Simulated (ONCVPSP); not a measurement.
## Building the ONCV potential for actinium (Ac) (PBE, scalar-relativistic).

ONCVPSP 4.0.1 was run on this input:

```
# ATOM AND REFERENCE CONFIGURATION
# atsym  z   nc   nv     iexc    psfile
  Ac 89.00   13    4        4      upf
#
#   n    l    f
    1    0    2.00
    2    0    2.00
    2    1    6.00
    3    0    2.00
    3    1    6.00
    3    2   10.00
    4    0    2.00
    4    1    6.00
    4    2   10.00
    4    3   14.00
    5    0    2.00
    5    1    6.00
    5    2   10.00
    6    0    2.00
    6    1    6.00
    6    2    1.00
    7    0    2.00
#
# PSEUDOPOTENTIAL AND OPTIMIZATION
# lmax
    3
#
#   l,   rc,      ep,       ncon, nbas, qcut
    0    2.15    0.00    3    7    6.80
    1    3.05    0.00    3    6    4.60
    2    4.00    0.00    4    8    3.40
    3    3.70    0.08    4    8    2.60
#
# LOCAL POTENTIAL
# lloc, lpopt,  rc(5),   dvloc0
    4    5    1.45    3.00
#
# VANDERBILT-KLEINMAN-BYLANDER PROJECTORs
# l, nproj, debl
    0    2    1.00
    1    2    2.90
    2    2    0.80
    3    3    2.60
#
# MODEL CORE CHARGE
# icmod, fcfact, rcfact
    3    3.00    1.70
#
# LOG DERIVATIVE ANALYSIS
# epsh1, epsh2, depsh
   -3.00    5.00    0.02
#
# OUTPUT GRID
# rlmax, drl
    6.00    0.01
#
# TEST CONFIGURATIONS
# ncnf
    4
# nvcnf
#   n    l    f
    4
    6    0    2.00
    6    1    6.00
    6    2    1.00
    7    0    1.00
#
    4
    6    0    2.00
    6    1    6.00
    6    2    1.00
    7    0    0.00
#
    4
    6    0    2.00
    6    1    6.00
    6    2    0.00
    7    0    0.00
#
    4
    6    0    2.00
    6    1    6.00
    6    2    0.00
    7    0    2.00
#
```

Command:

```bash
oncvpsp.x < Ac.dat > Ac.out
```

Output (shortened: citation, most of the input echo, consistency checks and plot data are left out):

```
ONCVPSP  (Optimized Norm-Conservinng Vanderbilt PSeudopotential)
scalar-relativistic version 4.0.1

#   n    l    f        energy (Ha)
    1    0    2.00    -3.9367596E+03
    2    0    2.00    -7.2674669E+02
    2    1    6.00    -6.0996297E+02
    3    0    2.00    -1.8122699E+02
    3    1    6.00    -1.4853843E+02
    3    2   10.00    -1.1881101E+02
    4    0    2.00    -4.5031285E+01
    4    1    6.00    -3.4345182E+01
    4    2   10.00    -2.3124342E+01
    4    3   14.00    -1.1052745E+01
    5    0    2.00    -9.6571554E+00
    5    1    6.00    -6.4360339E+00
    5    2   10.00    -2.9446859E+00
    6    0    2.00    -1.4915869E+00
    6    1    6.00    -7.3944880E-01
    6    2    1.00    -8.2770368E-02
    7    0    2.00    -1.4497874E-01

Reference configufation results
  iterations    26
  all-electron total energy (Ha)   -2.57038766D+04

Begin loop to  construct optimized pseudo wave functions
and semi-local pseudopoentials for all angular momenta

Calculating optimized projector #   1

 for l=   0

    Fraction of norm inside rc  0.862136
    Optimizing pswf for qcut=   6.80 a_B^-1,  ecut=  23.09 Ha
    Residual kinetic energy error=  7.97D-08 Ha
 ERROR pspot:  first pseudo wave function has node,          program will stop
 ERROR pspot: try changing psp parameters for this l
```

The run stopped because the optimised pseudo-wave of the first projector has a node, so the radial equation cannot be inverted for a potential.

The run took about 0.21 s on one core of a shared server CPU.
